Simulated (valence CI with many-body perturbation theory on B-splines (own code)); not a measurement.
**Energy levels of Lr96+**

Computed by configuration interaction combined with many-body perturbation theory (CI+MBPT): five valence electrons over a frozen Dirac-Fock core [He], a basis of 11 s, 11 p, 10 d, 8 f, 5 g, 2 h functions for each j, with the one-electron correlation potential Σ1, the two-electron term Σ2, the three-electron term Σ3, Breit, model QED; selected CI, second order for the rest, scaled by the run's own slope (own B-spline code, finite nucleus).

The last digits are not significant, and no measured levels were compared; by estimate large intervals hold to a few tenths of a per cent, small ones and those within an open d or f shell to about a per cent. Among the levels kept, up to 7000 cm⁻¹ of a level comes from second order outside the variational space, and about a tenth of that is noise between levels of different J, which matters for small intervals.

Levels 1 to 45 of 112, with energies above the lowest level, (2s^2 2p1/2^2 2p3/2) J=3/2. "Leading %" is the weight of the configuration and term that name the level; weights of strongly mixed levels are sums over their largest components and can fall short. In the jj column 3d3/2^4 stands for four electrons in 3d with j = 3/2. Lifetimes count E1, E2, E3, M1 and M2 decay at the calculated energies, and are blank where another channel may lead or the interval is too uncertain; long ones can be off by a factor of two.

```tsv
No.	Configuration	Term	J	E (eV)	Leading %	Second component	Leading jj	Lifetime
1	2s²2p³	²P°	3/2	0	50	28 % 2s²2p³ ²D°	2s^2 2p1/2^2 2p3/2 (100 %)	
2	2s²2p³	⁴S°	3/2	7029	56	44 % 2s²2p³ ²D°	2s^2 2p1/2 2p3/2^2 (100 %)	350 fs
3	2s²2p³	²D°	5/2	7046	100		2s^2 2p1/2 2p3/2^2 (100 %)	1.83 ps
4	2s²2p³	²P°	1/2	7143	100		2s^2 2p1/2 2p3/2^2 (100 %)	658 fs
5	2s2p⁴	⁴P	5/2	7625	68	32 % 2s2p⁴ ²D	2s 2p1/2^2 2p3/2^2 (100 %)	9.47 fs
6	2s2p⁴	²S	1/2	7801	66	23 % 2s2p⁴ ⁴P	2s 2p1/2^2 2p3/2^2 (100 %)	2.88 fs
7	2s2p⁴	²P	3/2	7803	54	34 % 2s2p⁴ ²D	2s 2p1/2^2 2p3/2^2 (100 %)	1.48 fs
8	2s²2p³	²P°	3/2	14210	50	28 % 2s²2p³ ²D°	2s^2 2p3/2^3 (99 %)	124 fs
9	2s2p⁴	⁴P	3/2	14715	87	9 % 2s2p⁴ ²D	2s 2p1/2 2p3/2^3 (100 %)	2.97 fs
10	2s2p⁴	²D	5/2	14756	68	32 % 2s2p⁴ ⁴P	2s 2p1/2 2p3/2^3 (100 %)	3.01 fs
11	2s2p⁴	²D	3/2	14884	58	42 % 2s2p⁴ ²P	2s 2p1/2 2p3/2^3 (100 %)	1.26 fs
12	2s2p⁴	²P	1/2	14884	66	34 % 2s2p⁴ ⁴P	2s 2p1/2 2p3/2^3 (100 %)	1.24 fs
13	2p⁵	²P°	3/2	15543	99		2p1/2^2 2p3/2^3 (99 %)	1.00 fs
14	2s²2p²3s	⁴P	1/2	16560	45	33 % 2s²2p²3s ²S	2s^2 2p1/2^2 3s (100 %)	736 as
15	2s²2p²3p	²P°	1/2	16741	48	37 % 2s²2p²3p ⁴D°	2s^2 2p1/2^2 3p1/2 (100 %)	48.1 fs
16	2s²2p²3p	²P°	3/2	18829	36	19 % 2s²2p²3p ⁴D°	2s^2 2p1/2^2 3p3/2 (100 %)	15.4 fs
17	2s²2p²3d	²D	3/2	18961	44	31 % 2s²2p²3d ⁴F	2s^2 2p1/2^2 3d3/2 (100 %)	964 as
18	2s²2p²3d	²D	5/2	19422	38	18 % 2s²2p²3d ⁴D	2s^2 2p1/2^2 3d5/2 (100 %)	171 as
19	2s2p⁴	⁴P	1/2	21979	43	34 % 2s2p⁴ ²S	2s 2p3/2^4 (100 %)	1.46 fs
20	2p⁵	²P°	1/2	22638	100		2p1/2 2p3/2^4 (100 %)	747 as
21	2s²2p²3s	⁴P	3/2	23633	88	9 % 2s²2p²3s ²P	2s^2 2p1/2 2p3/2 3s (100 %)	1.25 fs
22	2s²2p²3s	²D	5/2	23647	66	34 % 2s²2p²3s ⁴P	2s^2 2p1/2 2p3/2 3s (100 %)	1.11 fs
23	2s²2p²3s	²P	1/2	23648	67	33 % 2s²2p²3s ⁴P	2s^2 2p1/2 2p3/2 3s (100 %)	554 as
24	2s²2p²3s	²D	3/2	23660	64	35 % 2s²2p²3s ²P	2s^2 2p1/2 2p3/2 3s (100 %)	580 as
25	2s²2p²3p	⁴P°	1/2	23807	50	28 % 2s²2p²3p ⁴D°	2s^2 2p1/2 2p3/2 3p1/2 (100 %)	67.1 fs
26	2s²2p²3p	⁴D°	3/2	23811	53	24 % 2s²2p²3p ²D°	2s^2 2p1/2 2p3/2 3p1/2 (100 %)	60.3 fs
27	2s²2p²3p	²F°	5/2	23819	51	30 % 2s²2p²3p ²D°	2s^2 2p1/2 2p3/2 3p1/2 (100 %)	53.3 fs
28	2s²2p²3p	²P°	3/2	23911	43	23 % 2s²2p²3p ²D°	2s^2 2p1/2 2p3/2 3p1/2 (99 %)	32.3 fs
29	2s2p³3s	⁴P°	5/2	24168	50	23 % 2s2p³3s ⁶S°	2s 2p1/2^2 2p3/2 3s (100 %)	1.45 fs
30	2s2p³3s	²P°	3/2	24219	36	22 % 2s2p³3s ⁴S°	2s 2p1/2^2 2p3/2 3s (99 %)	620 as
31	2s2p³3s	²P°	1/2	24326	44	29 % 2s2p³3s ⁴D°	2s 2p1/2^2 2p3/2 3s (100 %)	481 as
32	2s2p³3s	²P°	3/2	24346	41	20 % 2s2p³3s ⁴S°	2s 2p1/2^2 2p3/2 3s (100 %)	911 as
33	2s2p³3p	²D	5/2	24360	27	19 % 2s2p³3p ⁴D	2s 2p1/2^2 2p3/2 3p1/2 (100 %)	417 as
34	2s2p³3p	⁴P	3/2	24365	30	19 % 2s2p³3p ⁶P	2s 2p1/2^2 2p3/2 3p1/2 (100 %)	1.05 fs
35	2s2p³3p	²P	1/2	24502	33	18 % 2s2p³3p ⁴P	2s 2p1/2^2 2p3/2 3p1/2 (92 %)	296 as
36	2s2p³3p	²D	3/2	24506	37	20 % 2s2p³3p ⁴F	2s 2p1/2^2 2p3/2 3p1/2 (100 %)	514 as
37	2s²2p²4s	⁴P	1/2	24548	41	30 % 2s²2p²4s ²S	2s^2 2p1/2^2 4s (92 %)	2.54 fs
38	2s²2p²4p	²P°	1/2	24615	48	37 % 2s²2p²4p ⁴D°	2s^2 2p1/2^2 4p1/2 (100 %)	1.94 fs
39	2s²2p²4p	²P°	3/2	25477	37	19 % 2s²2p²4p ⁴D°	2s^2 2p1/2^2 4p3/2 (100 %)	5.54 fs
40	2s²2p²4d	²D	3/2	25529	44	31 % 2s²2p²4d ⁴F	2s^2 2p1/2^2 4d3/2 (100 %)	1.21 fs
41	2s²2p²4d	²D	5/2	25725	38	17 % 2s²2p²4d ⁴D	2s^2 2p1/2^2 4d5/2 (100 %)	444 as
42	2s²2p²4f	²F°	5/2	25746	43	29 % 2s²2p²4f ⁴G°	2s^2 2p1/2^2 4f5/2 (100 %)	776 as
43	2s²2p²4f	²F°	7/2	25834	38	17 % 2s²2p²4f ²G°	2s^2 2p1/2^2 4f7/2 (100 %)	800 as
44	2s²2p²3p	⁴D°	5/2	25886	50	36 % 2s²2p²3p ⁴P°	2s^2 2p1/2 2p3/2 3p3/2 (100 %)	14.9 fs
45	2s²2p²3p	²P°	1/2	25890	38	29 % 2s²2p²3p ⁴P°	2s^2 2p1/2 2p3/2 3p3/2 (100 %)	14.5 fs
```

The ionisation energy to 2s²2p² ³P0 of the next ion comes out as 33901 eV (NIST: 33900 ± 400 eV (theoretical)). All 112 levels together are meant to be complete up to 31026 eV.

Time and hardware: the run behind this took 1.9 min (wall time) on one thread of Arm Neoverse V1. The host was shared with other jobs, which can slow a run.
